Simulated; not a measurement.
[Nb(NH3)(CO)5]- (C₅H₃NNbO₅⁻). Total charge -1; singlet. Geometry r2SCAN-D4/def2-SVP, basis def2-TZVPD.

```tsv
run	HOMO (eV)	LUMO (eV)
A	-0.04	1.28
B	-0.26	1.55
C	-0.19	1.25
D	-0.88	1.89
```

In the def2 sets Nb takes a core potential; there is no spin–orbit coupling.

The runs used BLYP, PBE, PBE0, r2SCAN. Estimate which is which.

A BLYP (0 % exact exchange); B r2SCAN (0 % exact exchange); C PBE (0 % exact exchange); D PBE0 (25 % exact exchange). Exact exchange lowers occupied and raises empty levels; among semilocal functionals meta-GGAs tend to open the gap a little, and such runs are hard to tell apart. The gap grows from 1.32 eV (BLYP) to 2.77 eV (PBE0). The restricted singlet is unstable towards broken spin symmetry in Hartree–Fock (as tested in another run); at BLYP-D4/def2-TZVPD, r2SCAN-D4/def2-TZVPD, PBE-D4/def2-TZVPD, PBE0-D4/def2-TZVPD this wasn't settled.

Time and hardware: 4 timed runs behind this (inputs of 15 atoms) needed 13 to 26 s of wall time each, on 4 threads of Arm Neoverse V1. The hosts were shared, and the program was a development build.
